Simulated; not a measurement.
Cartesian coordinates in Å:
```
C -1.131 -1.637 -0.767
C -0.742 -0.295 -1.361
As -0.566 1.083 0.020
O 1.023 0.463 0.606
C 1.493 1.016 1.812
H -0.379 -1.978 -0.051
H -1.221 -2.401 -1.543
H -2.089 -1.581 -0.244
H -1.493 0.065 -2.070
H 0.213 -0.351 -1.887
H -0.016 2.151 -0.942
H 1.832 2.052 1.684
H 2.345 0.415 2.140
H 0.731 0.998 2.603
```

The species carries charge 0 and has multiplicity 1.

Q: List the B3LYP/def2-TZVPP orbital energies in eV. (An estimate is asked.)

A: the program gave: Occupied: -11588.41, -1465.22, -1309.80, -1309.77, -1309.74, -520.37, -277.88, -276.96, -276.64, -190.42, -137.65, -137.55, -137.43, -44.85, -44.81, -44.71, -44.64, -44.60, -27.34, -21.00, -18.68, -17.29, -15.44, -12.60, -12.31, -12.29, -11.68, -11.47, -10.37, -9.74, -9.04, -8.68, -7.59, -6.63. Lowest empty: -0.24, 0.35, 1.39, 1.65, 2.18, 2.34, 2.61, 2.85.

B3LYP here is the variant with VWN-RPA as its local correlation; programs differ in this.
